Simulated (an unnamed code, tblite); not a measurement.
Cost and result up the ladder for ZrCp*H3 (C₁₀H₁₈Zr) (29 atoms). Charge 0, multiplicity 1. Geometry: r2SCAN-D4/def2-SVP.

```xyz
29

Zr   -1.2915   -1.2976   -0.2823
C     1.9341   -1.5267    1.2047
C     0.9360   -0.6175    0.5558
C     0.8894   -0.2749   -0.8335
C     1.7254   -0.9152   -1.8972
C    -0.0971    0.7421   -1.0131
C    -0.4263    1.4673   -2.2814
C    -0.6694    1.0312    0.2721
C    -1.6869    2.0976    0.5370
C    -0.0311    0.1914    1.2348
C    -0.3181    0.1248    2.7022
H     2.8427   -0.9618    1.4827
H     2.2399   -2.3420    0.5341
H     1.5338   -1.9855    2.1197
H     1.3843   -0.6379   -2.9040
H     1.7013   -2.0161   -1.8262
H     2.7834   -0.6133   -1.8019
H    -1.5024    1.6801   -2.3648
H     0.1022    2.4369   -2.3202
H    -0.1380    0.8881   -3.1689
H    -2.4528    2.1391   -0.2518
H    -1.2050    3.0910    0.5759
H    -2.2080    1.9360    1.4902
H    -1.2290    0.6803    2.9636
H     0.5178    0.5486    3.2864
H    -0.4505   -0.9155    3.0447
H    -1.5655   -1.3433   -2.1392
H    -2.7945   -0.7372    0.6940
H    -0.5242   -2.8702    0.3863
```

The unnamed code on 2 threads of AMD EPYC 7R13 on a shared host and a share (18 GiB) of an NVIDIA H100 80GB HBM3; xTB runs through tblite. Times are rough, summed over both states, and most runs start from the orbitals of an earlier one. PBE-QIDH/def2-TZVP serves as the yardstick here, not as an exact answer. The other state is a doublet.

In the def2 sets Zr takes a core potential; there is no spin–orbit coupling. The xTB rows come from tblite. Correlated methods freeze 10 core orbitals; core or outer-core shells of Zr are correlated, in sets that lack core-valence functions. Single mean-field runs in def2-TZVP are fitted with def2-universal-jkfit.

Run but left out: PBE-D4/def2-TZVP (charge +1 doublet: an occupied level 0.01 eV above an empty one).

Correlated methods converge slowly with the basis.

Raw xTB energies of ions are shifted by several eV.

| level | functions | wall time | vertical IE (eV) | difference from PBE-QIDH/def2-TZVP (eV) | remarks |
| --- | --- | --- | --- | --- | --- |
| GFN2-xTB | 67 | – | 11.83 | 3.37 | – |
| GFN1-xTB | 85 | – | 13.00 | 4.54 | – |
| PBE0-D4/def2-TZVP | 458 | 19 s | 8.23 | -0.22 | – |
| PBE-QIDH/def2-TZVP (with forces) | 458 | 24 s | 8.45 | 0.00 | test for broken spin undecided (singlet) |
